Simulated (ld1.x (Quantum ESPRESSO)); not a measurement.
Logarithmic derivatives: copper (Cu), TM

copper, norm-conserving Troullier–Martins (Kleinman–Bylander form), made with ld1.x (Quantum ESPRESSO) 7.5 (PBEsol, non-relativistic). Core [Ar], reference 3d10 4s1 4p0. Waves: 4s (bound): rc 2.30 bohr; 4p (bound, empty): rc 3.05 bohr; 3d (bound): rc 0.75 bohr. Local part: all-electron potential smoothed inside 1.75 bohr (lloc = -1). Core correction: Bessel-smoothed model core, default radius (core density twice the valence density).

The phase is arctan(r·u′/u) with u = r·R(r), unwrapped; energies in Ry, scanned from -2 to 5 Ry. A pole is an energy at which the radial function vanishes at the test radius. The pseudo phase is shifted by a multiple of π to meet the all-electron one at the reference energy, and phase errors are pseudo minus all-electron; the curves can meet again beyond the range given. Levels narrower than the energy grid can be missing from the lists of poles.

```json
{"channel": "s", "radius (bohr)": "3.28", "reference energy (Ry)": "-0.33", "poles, all-electron": "0.32, 4.77", "poles, pseudo": "0.30, 1.89", "unbroken range about the reference energy with phases within 0.05 rad": "below 1.0", "phase error 1 Ry above the reference energy (rad)": "-0.014"}
{"channel": "p", "radius (bohr)": "3.28", "reference energy (Ry)": "-0.05", "poles, all-electron": "1.05", "poles, pseudo": "1.02, 3.92", "unbroken range about the reference energy with phases within 0.05 rad": "below 1.8", "phase error 1 Ry above the reference energy (rad)": "-0.009"}
{"channel": "d", "radius (bohr)": "3.28", "reference energy (Ry)": "-0.38", "poles, all-electron": "-0.35, 2.46", "poles, pseudo": "-0.35, 2.53", "unbroken range about the reference energy with phases within 0.05 rad": "below 3.7", "phase error 1 Ry above the reference energy (rad)": "+0.013"}
```

Phases in the p channel:

```json
{"E (Ry)": "-2.00", "all-electron": "1.342", "pseudo": "1.341"}
{"E (Ry)": "-1.52", "all-electron": "1.302", "pseudo": "1.302"}
{"E (Ry)": "-1.04", "all-electron": "1.232", "pseudo": "1.232"}
{"E (Ry)": "-0.56", "all-electron": "1.069", "pseudo": "1.069"}
{"E (Ry)": "-0.08", "all-electron": "0.309", "pseudo": "0.308"}
{"E (Ry)": "0.40", "all-electron": "-1.213", "pseudo": "-1.216"}
{"E (Ry)": "0.88", "all-electron": "-1.519", "pseudo": "-1.526"}
{"E (Ry)": "1.36", "all-electron": "-1.644", "pseudo": "-1.661"}
{"E (Ry)": "1.84", "all-electron": "-1.749", "pseudo": "-1.803"}
{"E (Ry)": "2.32", "all-electron": "-1.915", "pseudo": "-2.223"}
{"E (Ry)": "2.80", "all-electron": "-2.464", "pseudo": "-4.146"}
{"E (Ry)": "3.28", "all-electron": "-4.009", "pseudo": "-4.561"}
{"E (Ry)": "3.76", "all-electron": "-4.441", "pseudo": "-4.683"}
{"E (Ry)": "4.24", "all-electron": "-4.573", "pseudo": "-4.765"}
{"E (Ry)": "4.72", "all-electron": "-4.640", "pseudo": "-4.862"}
```

Timing: the calculation behind this took 0.79 s (wall time) on one thread (processor not recorded).
